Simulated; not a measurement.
A set of 12 reactions (group exchange), with CCSD(T)/CBS values in kJ/mol:

| reaction | ΔE |
| --- | --- |
| `C[N](C)[Sc]1234([N](C)C)[C@@H]5[C@H]1[C@H]2[C@@]3(C)[C@@H]54` + `C=COCC` → `C=COC(C)C` + `C[N](C)[Sc]1234([N](C)C)[C@H]5[C@@H]1[C@@H]2[C@@H]3[C@H]54` | -0.3 |
| `O[SiH2]S[SiH](Cl)Cl` + `NC1(F)CC1` → `O[SiH2]S[Si](F)(Cl)Cl` + `NC1CC1` | -189.8 |
| `[F][GeH2][SiH2]Cl` + `NC(N)=O` → `NC(=O)[SiH2]Cl` + `[NH2][GeH2][F]` | -8.5 |
| `FCO[SiH2][SeH]` + SiH₄ → `FCO[SiH2][SiH3]` + H₂Se | 81.2 |
| `CSB(F)F` + `C1CO1` → `FB(F)C1CO1` + CH₃SH | 56.5 |
| `NBC1BC1` + `CC(C)F` → `CBN` + `C[C@@H](F)[C@@H]1BC1` | 26.2 |
| `C[Si](C)(N)N` + `C=CCCC` → `C=CC(C)CC` + `C[SiH](N)N` | 40.1 |
| `C=C=C=[N][AlH2]` + `[SiH3][SiH2]Cl` → `[AlH2][SiH2][SiH2]Cl` + `C=C=C=N` | 78.2 |
| `C[S][Ti]([F])([F])[Cl]` + `CCI` → `[F][Ti]([F])([Cl])[I]` + `CCSC` | -33.6 |
| `OC(O)=NP` + `CSCO` → `OCSP` + `CN=C(O)O` | 7.5 |
| `O=C[SiH](O)CF` + CH₄ → `C[SiH](O)CF` + `C=O` | -12.0 |
| `N/C=C/[CH2][AlH2]` + GeH₄ → `[AlH2][GeH3]` + `C/C=C/N` | -14.7 |

Program: an electronic-structure code. Geometries: PBE0-D4/def2-TZVP. ΔE: electronic, gas phase. CCSD(T)/CBS is the MP2 limit (def2-TZVPP, def2-QZVPP) plus CCSD(T) − MP2 in def2-TZVPP, frozen cores. This one scheme is used for every species. Double bonds are as drawn, so ΔE can hold a change between cis and trans. DFT in def2-TZVPP. B3LYP here is the variant with VWN-RPA as its local correlation; programs differ in this. Elements past krypton have def2 core potentials. For Ge, I, Sc, Se, Ti outer-core shells are correlated without core-valence functions, which leaves a few kJ/mol of doubt a bond. Scalar relativity is left out up to krypton. One conformer a species, not always the lowest. Close contacts that the SMILES don't draw, and that count in the energies: H···Sc 2.60 Å in `C[N](C)[Sc]1234([N](C)C)[C@@H]5[C@H]1[C@H]2[C@@]3(C)[C@@H]54`; Cl···Al 2.53 Å in `[AlH2][SiH2][SiH2]Cl`.

Question: Give the mean, mean absolute and largest difference (level minus CCSD(T)/CBS, kJ/mol) for: PBE-D4, r2SCAN-D4, PBE0-D4, B3LYP-D4, B2PLYP, PBE, r2SCAN, PBE0, SCS-MP2/def2-TZVPP, CCSD/def2-TZVPP, HF/def2-QZVPP, SCS-MP2/def2-QZVPP, HF/CBS(def2), MP2/CBS(def2). (An estimate is asked.)

Answer: Computed: 
```csv
level,mean,mean absolute,largest
PBE-D4,1.7,7.9,19.6
r2SCAN-D4,3.1,5.0,14.0
PBE0-D4,1.5,6.6,18.6
B3LYP-D4,2.5,3.9,11.1
B2PLYP,2.0,3.3,17.9
PBE,1.9,7.3,20.6
r2SCAN,3.1,5.1,12.8
PBE0,1.6,6.0,19.6
SCS-MP2/def2-TZVPP,1.1,4.2,18.0
CCSD/def2-TZVPP,-0.4,2.6,5.7
HF/def2-QZVPP,2.6,9.9,42.5
SCS-MP2/def2-QZVPP,1.2,4.6,18.3
HF/CBS(def2),2.6,9.9,42.7
MP2/CBS(def2),1.7,5.7,13.5
```

The largest T1 diagnostic in the set is 0.025, for `C[S][Ti]([F])([F])[Cl]` (customary mark 0.02).

CCSD(T)/CBS is a level of theory with its own doubt, and the functionals carry their triple-zeta basis error, so these figures describe this set and don't rank the functionals.

Wall-clock times of runs on species here (3 to 32 atoms): PBE-D4/def2-TZVPP single point (48 runs), 0.3 to 30 s each on 2 to 11 threads, plus one NVIDIA H100 GPU for 7 of the runs; r2SCAN-D4/def2-TZVPP single point (48 runs), 0.6 to 24 s each on 2 to 11 threads, plus one NVIDIA H100 GPU for 7 of the runs; MP2/def2-QZVPP single point (40 runs), 5 to 42 s each on 2 to 11 threads, plus one NVIDIA H100 GPU for 7 of the runs; CCSD(T)/def2-TZVPP single point (48 runs), 0.55 s to 17 min each on 2 to 11 threads, plus one NVIDIA H100 GPU for 10 of the runs. They ran on various AMD EPYC, Arm Neoverse and Intel Xeon processors (where recorded). Some hosts and some GPUs were shared with other jobs. The program was a development build.
